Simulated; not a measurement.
Results of a calculation; reference values are marked as such.
Species: I II. Configuration: [Kr] 4d10 5s2 5p3 6p1 (not the ground configuration).

Level of theory: Dirac Kohn-Sham, PBEsol, spin-unpolarised, spherical densities, point nucleus; open shells fill j = l - 1/2 first (a radial shooting solver on a logarithmic mesh with Libxc functionals).

Energy parts (eV):
total: -193614.615
kinetic: 205219.940
electron-nucleus: -469904.752
Hartree: 75915.616
exchange-correlation: -4845.418

Orbitals (lengths in bohr, moments of r in powers of bohr; <r^-3> diverges for s and p1/2; r(90%) holds 90 % of the orbital's charge):
[
 {"orbital": "1s1/2", "occ.": "2", "eigenvalue (eV)": "-32959.57", "<r^4>": "2.645e-06", "<r^-3>": "-", "r(90%)": "0.0490"},
 {"orbital": "2s1/2", "occ.": "2", "eigenvalue (eV)": "-5103.590", "<r^4>": "0.0004498", "<r^-3>": "-", "r(90%)": "0.181"},
 {"orbital": "2p1/2", "occ.": "2", "eigenvalue (eV)": "-4789.908", "<r^4>": "0.0002871", "<r^-3>": "-", "r(90%)": "0.162"},
 {"orbital": "2p3/2", "occ.": "4", "eigenvalue (eV)": "-4491.394", "<r^4>": "0.0003445", "<r^-3>": "5227", "r(90%)": "0.169"},
 {"orbital": "3s1/2", "occ.": "2", "eigenvalue (eV)": "-1041.815", "<r^4>": "0.01938", "<r^-3>": "-", "r(90%)": "0.462"},
 {"orbital": "3p1/2", "occ.": "2", "eigenvalue (eV)": "-912.1123", "<r^4>": "0.01847", "<r^-3>": "-", "r(90%)": "0.457"},
 {"orbital": "3p3/2", "occ.": "4", "eigenvalue (eV)": "-855.9429", "<r^4>": "0.02127", "<r^-3>": "1005", "r(90%)": "0.474"},
 {"orbital": "3d3/2", "occ.": "4", "eigenvalue (eV)": "-627.2501", "<r^4>": "0.01732", "<r^-3>": "160.9", "r(90%)": "0.451"},
 {"orbital": "3d5/2", "occ.": "6", "eigenvalue (eV)": "-615.4340", "<r^4>": "0.01811", "<r^-3>": "148.8", "r(90%)": "0.456"},
 {"orbital": "4s1/2", "occ.": "2", "eigenvalue (eV)": "-195.0448", "<r^4>": "0.5644", "<r^-3>": "-", "r(90%)": "1.07"},
 {"orbital": "4p1/2", "occ.": "2", "eigenvalue (eV)": "-149.7720", "<r^4>": "0.7057", "<r^-3>": "-", "r(90%)": "1.13"},
 {"orbital": "4p3/2", "occ.": "4", "eigenvalue (eV)": "-138.7891", "<r^4>": "0.8154", "<r^-3>": "196.7", "r(90%)": "1.17"},
 {"orbital": "4d3/2", "occ.": "4", "eigenvalue (eV)": "-65.9987", "<r^4>": "1.627", "<r^-3>": "23.98", "r(90%)": "1.39"},
 {"orbital": "4d5/2", "occ.": "6", "eigenvalue (eV)": "-64.2760", "<r^4>": "1.711", "<r^-3>": "21.95", "r(90%)": "1.41"},
 {"orbital": "5s1/2", "occ.": "2", "eigenvalue (eV)": "-30.7750", "<r^4>": "23.57", "<r^-3>": "-", "r(90%)": "2.72"},
 {"orbital": "5p1/2", "occ.": "2", "eigenvalue (eV)": "-20.2286", "<r^4>": "44.03", "<r^-3>": "-", "r(90%)": "3.18"},
 {"orbital": "5p3/2", "occ.": "1", "eigenvalue (eV)": "-18.9491", "<r^4>": "51.31", "<r^-3>": "22.86", "r(90%)": "3.30"},
 {"orbital": "5d3/2", "occ.": "0", "eigenvalue (eV)": "-6.5219", "<r^4>": "441.1", "<r^-3>": "1.266", "r(90%)": "5.73"},
 {"orbital": "5d5/2", "occ.": "0", "eigenvalue (eV)": "-6.4324", "<r^4>": "462.7", "<r^-3>": "1.158", "r(90%)": "5.80"},
 {"orbital": "6s1/2", "occ.": "0", "eigenvalue (eV)": "-7.2106", "<r^4>": "1005", "<r^-3>": "-", "r(90%)": "6.96"},
 {"orbital": "6p1/2", "occ.": "1", "eigenvalue (eV)": "-5.1876", "<r^4>": "2022", "<r^-3>": "-", "r(90%)": "8.26"},
 {"orbital": "6p3/2", "occ.": "0", "eigenvalue (eV)": "-5.0219", "<r^4>": "2220", "<r^-3>": "3.014", "r(90%)": "8.45"}
]

The highest occupied level is 6p1/2 at -5.188 eV. The configuration is held as typed, so some empty levels lie below it. Summed over all electrons, <r^2> = 79.60 bohr^2, which gives a Langevin (diamagnetic) susceptibility term of -63 x 10^-6 cm^3/mol. The density falls to 0.001 e/bohr^3 at r = 4.56 bohr.

Run on one thread of a shared host, so times are rough (Arm Neoverse V2): 0.15 s of CPU time, 0.15 s wall, 13 iterations on 2686 mesh points.
